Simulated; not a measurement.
Two structures of CH9NOSi, singlet, reached by relaxing down either side of one saddle point (PBE0-D4/def2-TZVP). Energies are electronic, without zero-point energy. Program: an electronic-structure code. Basis: def2-TZVPP and def2-QZVPP. Cores are frozen in the correlated methods. Extrapolation: Hartree–Fock as exp(−7.88 √X), correlation as X^−2.97. First:

Si1  (0.096, 0.092, 0.496)
O2  (-0.200, 0.877, -0.943)
H3  (1.333, -0.720, 0.403)
H4  (-1.061, -0.753, 0.876)
C5  (0.341, 1.395, 1.821)
H6  (-0.433, -1.003, -2.243)
N7  (-0.324, -1.887, -1.761)
H8  (-0.194, 1.833, -0.880)
H9  (-0.547, 2.021, 1.943)
H10  (1.193, 2.044, 1.598)
H11  (0.538, 0.915, 2.784)
H12  (0.430, -2.395, -2.206)
H13  (-1.174, -2.421, -1.889)
(Å)

Second:

```xyz
13
angstrom
Si -0.0851 -0.9022 0.7675
O -0.7424 1.6406 -1.7216
H 0.5008 -2.0413 1.5369
H -1.5573 -0.9352 0.9776
C 0.6736 0.6974 1.3298
H -0.5200 0.7024 -1.5821
N 0.1423 -1.0513 -0.9581
H -1.6654 1.6489 -1.9811
H 0.2461 1.5316 0.7687
H 1.7557 0.6939 1.1730
H 0.4939 0.8543 2.3962
H 1.0961 -1.0239 -1.2936
H -0.3382 -1.8151 -1.4131
```

(1) Which bonds change from the first to the second?

(2) Give the saddle point's structure and its height above each. (To be estimated.)

T1 diagnostic: at most 0.011.

## Answers

(1) CH₆OSi ([CH3][SiH2][OH]) + NH₃ → CH₇NSi ([CH3][SiH2][NH2]) + H₂O; bonds formed: Si1–N7, O2–H6; bonds broken: Si1–O2, H6–N7.

(2) By the calculation: 1.542 eV above the first and 1.264 eV above the second (CCSD(T) at an estimated basis limit (MP2 extrapolated from triple and quadruple zeta, plus CCSD(T) − MP2 in triple zeta)).
```xyz
13
angstrom
Si -0.3685 -0.4524 0.4508
O -1.0569 0.8110 -1.0138
H 0.2627 -1.6093 1.2172
H -1.7962 -0.6872 0.7741
C 0.6128 0.9605 1.2019
H -0.3588 -0.1008 -1.5988
N 0.1437 -1.1276 -1.2346
H -0.7467 1.7175 -1.0111
H 0.0507 1.8959 1.2201
H 1.5238 1.1315 0.6177
H 0.9244 0.7089 2.2175
H 1.1403 -1.2643 -1.3456
H -0.3312 -1.9836 -1.4955
```

Labels in which every atom is bracketed show which atoms are joined, not bond orders.

For scale, one of the runs: CCSD(T)/def2-TZVPP, 261 basis functions, launched by `dft run in.yaml --threads 4 --pin off --events-out ev --progress --plain --max-ram 9574MiB`. Time: 3.1 min of wall clock on 4 CPU threads of an Arm Neoverse V1; the host was shared. Peak host memory: 6.3 GiB.
